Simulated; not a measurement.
Reactions of CH₄BrInO₂, SMILES `C[O][In]([OH])[Br]`.

Calculated with an electronic-structure code (gas phase, PBE0-D4/def2-TZVP geometries, no zero-point term in ΔE). CCSD(T)/CBS adds triple-zeta CCSD(T) − MP2 to the extrapolated MP2 energy (def2 sets, frozen cores). This one scheme is used for every species, atoms too. No spin–orbit coupling; open shells (•) take unrestricted orbitals. Spin–orbit coupling would lower the free atoms: clearly for Br. Elements past krypton have def2 core potentials. Bonds to Br, Ga, In are less sure, by a few kJ/mol each and by 10 to 20 or more in all where they break to atoms, as the def2 sets lack core-valence functions. Scalar relativity is left out up to krypton. Each species was taken in one conformer, which may not be the lowest.

Question: Order these by ΔE at CCSD(T)/CBS, lowest first. (Estimate.)
A. `C[O][In]([OH])[Br]` → `[CH2]` (triplet) + `[OH][In]([OH])[Br]`
B. `C[O][In]([OH])[Br]` + NH₃ → `[NH2][In]([OH])[Br]` + CH₃OH
C. `C[O][In]([OH])[Br]` + `C[Si](O)(O)Br` → `CO[Si](C)(O)Br` + `[OH][In]([OH])[Br]`
D. `C[O][In]([OH])[Br]` + CH₄ → `[CH3][In]([OH])[Br]` + CH₃OH
E. `C[O][In]([OH])[Br]` + `CS(=O)(=O)c1ccccc1` → `Cc1ccc(S(C)(=O)=O)cc1` + `[OH][In]([OH])[Br]`
F. `C[O][In]([OH])[Br]` → Br• + `C[O][In][OH]`•
G. `C[O][In]([OH])[Br]` + `C[O][GaH][O]C` → `[OH][InH][Br]` + `C[O][Ga]([O]C)[O]C`
H. `C[O][In]([OH])[Br]` + HCl → `[OH][In]([Cl])[Br]` + CH₃OH

Answer: H (-20.9 kcal/mol), E (-17.5 kcal/mol), G (-5.9 kcal/mol), C (-1.8 kcal/mol), B (+2.0 kcal/mol), D (+6.1 kcal/mol), F (+86.0 kcal/mol), A (+89.2 kcal/mol).

Largest T1 diagnostic: 0.022, for `C[O][In][OH]`•.

Wall-clock times of runs on species here (2 to 21 atoms): PBE0-D4/def2-TZVP relaxation (18 runs), 0.65 to 90 s each on 2 to 4 threads, plus one NVIDIA H100 GPU for 9 of the runs; PBE0-D4/def2-TZVP vibrational analysis (13 runs), 1.5 s to 3.3 min each on 2 to 4 threads, plus one NVIDIA H100 GPU for 4 of the runs. They ran on various AMD EPYC and Arm Neoverse processors (where recorded). Some hosts and some GPUs were shared, and the program was a development build.
